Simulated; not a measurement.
Exchange energies: the exact (Fock) value of the Kohn-Sham orbitals and density-functional approximations, in hartree. Species: Cu [Ar] 3d10 4s1; As4+ [Ar] 3d10 4s1; Pt71+ [He] 2s2 2p3; Ra [Rn] 7s2; Mg2+ [Ne]. Method: non-relativistic Kohn-Sham, exchange-only LDA, spin-polarised, spherical densities, point nucleus; computed with a radial shooting solver on a logarithmic mesh with Libxc functionals. Every spin shell is full or empty, so the densities are truly spherical. Functionals are evaluated on that one density, not self-consistently.

\begin{tabular}{lrrrrr}
functional & Cu & As4+ & Pt71+ & Ra & Mg2+ \\ \hline
exact & -65.4144 & -80.0801 & -97.7738 & -401.127 & -15.5718 \\
LDA & -61.758 & -75.523 & -88.536 & -386.37 & -14.226 \\
PBE & -65.473 & -79.820 & -96.775 & -399.64 & -15.491 \\
PW86 & -65.875 & -80.220 & -97.826 & -399.31 & -15.675 \\
OPTX & -66.158 & -80.825 & -97.795 & -408.97 & -15.581 \\
WC & -65.042 & -79.337 & -95.558 & -398.60 & -15.307 \\
SOGGA & -63.938 & -78.046 & -93.575 & -394.02 & -14.988 \\
B86b & -65.812 & -80.214 & -97.447 & -400.96 & -15.596 \\
G96 & -65.935 & -80.420 & -97.688 & -402.87 & -15.602 \\
revTPSS & -65.245 & -79.530 & -97.205 & -397.39 & -15.542 \\
r2SCAN & -65.648 & -80.113 & -97.551 & -400.18 & -15.603 \\
MS2 & -65.482 & -79.813 & -97.664 & -398.30 & -15.617 \\
MVS & -65.631 & -80.146 & -97.302 & -401.21 & -15.565 \\
\end{tabular}

Cost: 5 timed runs behind this needed 0.11 to 0.42 s of wall time each (median 0.23 s), on one thread (processor not recorded).
